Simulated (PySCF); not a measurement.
Geometry:
| atom | x (Å) | y (Å) | z (Å) |
| --- | --- | --- | --- |
| Zr1 | 0.187 | 0.235 | 0.363 |
| O2 | -0.767 | 0.540 | -1.269 |
| C3 | -1.432 | 0.750 | -2.464 |
| O4 | 1.469 | -1.174 | 0.153 |
| C5 | 2.410 | -2.185 | 0.088 |
| O6 | 1.012 | 1.822 | 1.047 |
| C7 | 1.655 | 2.974 | 1.465 |
| S8 | -1.510 | -0.454 | 2.044 |
| Si9 | -2.741 | -1.624 | 0.755 |
| H10 | -2.501 | 0.953 | -2.283 |
| H11 | -1.009 | 1.613 | -3.007 |
| H12 | -1.359 | -0.136 | -3.119 |
| H13 | 2.555 | -2.526 | -0.952 |
| H14 | 2.090 | -3.055 | 0.688 |
| H15 | 3.387 | -1.846 | 0.476 |
| H16 | 2.727 | 2.947 | 1.204 |
| H17 | 1.574 | 3.089 | 2.560 |
| H18 | 1.210 | 3.870 | 0.997 |
| H19 | -3.439 | -2.669 | 1.561 |
| H20 | -1.932 | -2.317 | -0.300 |
| H21 | -3.772 | -0.790 | 0.065 |

Geometry: PBE0-D3(BJ)/def2-SVP; GIAO shifts from PySCF, gas phase, scalar relativity only through the core potential, averaged over equivalent atoms.

At wB97X-D/pcSseg-1 (def2-TZVP on Zr) (250 basis functions, 58 s wall time on 1 thread of an Intel Xeon 6975P-C, shared host):
| atoms | δ (ppm) |
| --- | --- |
| O2/O4/O6 | 193.7 |
| C3/C5/C7 | 61.4 |
| S8 | -148.7 |
| Si9 | -58.1 |
| H19/H20/H21 | 4.76 |
| H10/H11/H12/H13/H14/H15/H16/H17/H18 | 3.95 |

δ = σ(ref) − σ, references computed at the same level: ¹⁷O (333.19 ppm) vs H2O; ¹³C (184.54 ppm) and ²⁹Si (352.93 ppm) and ¹H (31.38 ppm) against TMS; CS2 for ³³S (493.71 ppm).

Question: Estimate the result of repeating the calculation with PBE0/pcSseg-1 (def2-TZVP on Zr).

Answer: 
| atoms | δ at PBE0/pcSseg-1 (def2-TZVP on Zr) | change |
| --- | --- | --- |
| O2/O4/O6 | 207.5 | +13.8 |
| C3/C5/C7 | 62.4 | +1.0 |
| S8 | -127.6 | +21.1 |
| Si9 | -59.4 | -1.3 |
| H19/H20/H21 | 4.85 | +0.09 |
| H10/H11/H12/H13/H14/H15/H16/H17/H18 | 4.04 | +0.09 |

δ = σ(ref) − σ, references computed at the same level: H2O for ¹⁷O (σ = 334.56 ppm); TMS for ¹³C (σ = 184.41 ppm), ²⁹Si (σ = 351.99 ppm), ¹H (σ = 31.27 ppm); ³³S (σ = 495.66 ppm) against CS2.

The largest change is at S8 (sulfur bonded to Si, Zr). Cost: 250 basis functions, 66 s wall time on 1 thread of an Intel Xeon 6975P-C, shared host.

Zr is described by an effective core potential, so it has no shielding of its own here; spin–orbit effects on the atoms bonded to it, which can be large, are absent, and the values of these neighbours are rough. Experimental scales use liquid or dissolved standards, which lie at an offset from isolated H2O (liquid H2O: subtract about 36 ppm).
